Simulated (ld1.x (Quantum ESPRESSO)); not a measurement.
**polonium, TM: configuration errors across variants**

* Element: polonium (Po)
* Generator: ld1.x (Quantum ESPRESSO) 7.5
* Type: norm-conserving Troullier–Martins (Kleinman–Bylander form)
* Functional: LDA (PZ)
* Relativity: scalar-relativistic
* Frozen core: [Xe] 4f14 5d10
* Valence charge: 6
* Reference configuration: 6s2 6p3 (charge +1)
* Partial waves: 6s (bound): rc 1.55 bohr; 6p (bound): rc 2.10 bohr; 6d channel at -0.1 Ry: rc 1.65 bohr
* Local potential: all-electron potential smoothed inside 1.20 bohr (lloc = -1)
* Core correction: Bessel-smoothed model core, default radius (core density twice the valence density)

All-electron excitation energies from the reference (eV): (1) 6s2 6p4 -9.433; (2) 6s2 6p2 17.285; (3) 6s2 6p1 43.159; (4) 6s0 6p6 14.041; (5) 6s1 6p5 2.129; (6) 6s2 6p4.3 -10.873; (7) 6s2 6p0 78.175; (8) 6s2 6p3 spin -1.210; (9) 6s2 6p4 spin -9.875.

Spin tests fill each open shell by Hund’s rule, majority spin first.

Tests that are not counted but printed errors over 1 eV. “all radii but the core radius scaled by about 0.85 (s 1.32, p 1.80, d 1.40 bohr); local potential all-electron potential smoothed inside 1.02 bohr (lloc = -1)”: 6s2 6p0 (solver errors, printed error -26.0 eV).

3 further variants failed, have other tests or too few solved ones, and are left out.

A true bound ghost makes a file unfit for plane-wave use even where its test errors are small: the radial tests pick states by their node count and pass the ghost by. Where a test does run into it, the solver fails or the error is huge.

Errors AE − PS in meV (a dash: test not solved or not reliable):

```csv
change,(1),(2),(3),(4),(5),(6),(7),(8),(9),bound ghosts
base,+0.7,-21,-98,-93,-16,0.0,-293,-0.7,+1.6,"s, p, d"
wave 6s (bound): rc 1.55 bohr becomes 6s (bound): rc 1.24 bohr,-0.1,-23,-108,-388,-92,-1.1,-324,-1.3,+0.7,"s, p, d"
wave 6d channel at -0.1 Ry: rc 1.65 bohr becomes 6d channel at -0.1 Ry: rc 2.54 bohr,+0.7,-21,-98,-93,-16,0.0,-293,-0.7,+1.6,"s, p, d"
wave 6d channel at -0.1 Ry: rc 1.65 bohr becomes 6d channel at -0.04 Ry: rc 1.65 bohr,+0.7,-21,-98,-93,-16,0.0,-293,-0.7,+1.6,"s, p, d"
"all radii but the core radius scaled by about 0.85 (s 1.32, p 1.80, d 1.40 bohr); local potential all-electron potential smoothed inside 1.02 bohr (lloc = -1)",+4.0,-12,-48,-209,-36,+4.9,–,-1.2,+4.4,"s, p, d"
```

**Question.** Give the same row for: wave 6p (bound): rc 2.10 bohr becomes 6p (bound): rc 2.32 bohr.

**Answer.** +0.7, -21, -97, -96, -17, +0.1, -291, +0.4, +2.0; bound ghosts: s, p, d.

Timing: 6 timed runs behind this needed 2.3 to 2.7 s of wall time each (median 2.4 s), on one thread (processor not recorded).
